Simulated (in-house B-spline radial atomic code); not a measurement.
## Binding energies in Np XXIII (Np22+)

NIST's tabulated ground configuration is [Xe] 4f14 5d3; each binding energy is the energy of the ion with one electron taken from that subshell, relaxed, less that of the parent. Level of theory: Dirac-Hartree-Fock, average of configuration, Fermi nucleus of rms radius 5.74355 fm; calculated with an all-electron radial atomic-structure program (B-spline basis). Energies include first-order Breit, QED and recoil terms.

| subshell | X-ray name | binding energy (eV) | -ε (eV) | relaxation (eV) |
| --- | --- | --- | --- | --- |
| 1s | K | 119198 | 120056.5 | 93.9 |
| 2s | L1 | 22964.5 | 23123.1 | 51.9 |
| 2p1/2 | L2 | 22133.1 | 22297.4 | 57.7 |
| 2p3/2 | L3 | 18141.3 | 18253.2 | 51.5 |
| 3s | M1 | 6271.2 | 6319.5 | 25.3 |
| 3p1/2 | M2 | 5896 | 5945.1 | 26.9 |
| 3p3/2 | M3 | 4964.3 | 4999.9 | 23.6 |
| 4s | N1 | 2017.5 | 2031.0 | 7.6 |
| 4p1/2 | N2 | 1847 | 1860.2 | 7.8 |
| 4p3/2 | N3 | 1598.7 | 1607.6 | 6.3 |
| 4f5/2 | N6 | 922.7 | 929.7 | 7.0 |
| 4f7/2 | N7 | 910.9 | 917.4 | 6.8 |
| 5s | O1 | 813.9 | 816.6 | 1.1 |
| 5p1/2 | O2 | 739.3 | 741.8 | 1.0 |
| 5p3/2 | O3 | 671.4 | 672.9 | 0.8 |
| 5d | O4,5 | 558.2 | 559.1 | 0.6 |

Relaxation = -ε minus the binding energy without Breit, QED and recoil terms.

(1) What does it cost to remove both a 2p3/2 and a 3p1/2 electron?

(2) What does it cost to remove both a 4p1/2 and a 4f5/2 electron?

(3) What does it cost to remove two 1s electrons?

## Answers

(1) 24201 eV, which is 164.2 eV more than the two single binding energies together.

(2) 2827.1 eV, which is 57.48 eV more than the two single binding energies together.

(3) 240490 eV, which is 2090 eV more than the two single binding energies together.

Cost: 26 timed runs behind this took 0.84 to 2 s of wall time each (median 0.89 s), on one thread (processor not recorded).
